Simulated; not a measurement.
All-electron atom: Es61+ in [Kr] 4d2 (the NIST ground configuration). Method: non-relativistic Kohn-Sham, LDA (Slater exchange, Perdew-Wang correlation), spin-unpolarised, spherical densities, point nucleus; relativity is left out, which matters for an element this heavy; computed with a radial shooting solver on a logarithmic mesh with Libxc functionals. Some entries of the table are withheld. Estimate them.

| orbital | occ. | eigenvalue (eV) | <r^2> (bohr^2) |
|---|---|---|---|
| 1s | 2 | -120471.9 | 0.0003115 |
| 2s | 2 | -24115.68 | 0.004743 |
| 2p | 6 | (1) | 0.003474 |
| 3s | 2 | -8674.673 | 0.02730 |
| 3p | 6 | -8386.470 | (2) |
| 3d | 10 | -7858.378 | 0.01846 |
| 4s | 2 | -4283.771 | (3) |
| 4p | 6 | (4) | 0.09712 |
| 4d | 2 | -3914.529 | 0.08887 |

Answer. 
(1) 2p eigenvalue (eV): -23509.99
(2) 3p <r^2> (bohr^2): 0.02472
(3) 4s <r^2> (bohr^2): 0.1000
(4) 4p eigenvalue (eV): -4150.432

Run time: the run behind this took 0.07 s of wall time on one thread (processor not recorded).
